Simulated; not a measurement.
Reaction (substitution at a C–Si bond): `C=C[SiH](N)CC` + `[OH][AlH2]` → `C=C[O][AlH2]` + `CC[SiH2]N`

Isolated molecules relaxed with PBE0-D4/def2-TZVP; ΔE leaves out vibrations. CBS: MP2 limit from def2 TZ/QZ plus the TZ coupled-cluster correction, frozen cores. This one scheme is used for every species. DFT in def2-TZVPP. One conformer a species, not always the lowest.

```csv
level,ΔE (kJ/mol)
LDA (SPW92),51.4
r2SCAN-D4,60.5
PBE0-D4,61.3
r2SCAN,58.7
PBE0,56.6
MP2/def2-SVP,53.5
HF/def2-TZVPP,50.8
SCS-MP2/def2-TZVPP,68.1
```

(1) What does CCSD(T)/CBS give? (Estimate.)

Largest T1 diagnostic among the species: 0.013.

Results:

(1) The program gave: +71.9 kJ/mol. The listed levels differ from it by -20.5, -11.4, -10.6, -13.2, -15.3, -18.4, -21.1, -3.8 kJ/mol.

Leaving LDA and LC-ωPBE aside and taking each functional with its dispersion term where it has one, the values, not all of them listed here, spread over 7.5 kJ/mol, from CAM-B3LYP-D4 to ωB97M-V. From PBE to PBE0 (25 % exact exchange), in def2-TZVPP and without D4, ΔE moves by +3.1 kJ/mol.

CCSD(T)/CBS has its own doubt, a few kJ/mol and more with outer-core shells, so smaller differences from it don't rank the levels.

Wall times of runs on species here: PBE0-D4/def2-TZVP vibrational analysis (3 runs), 22 s to 2.2 min each. They ran on 2 to 4 threads of Arm Neoverse V1 (where recorded). Some shared hosts; development build.
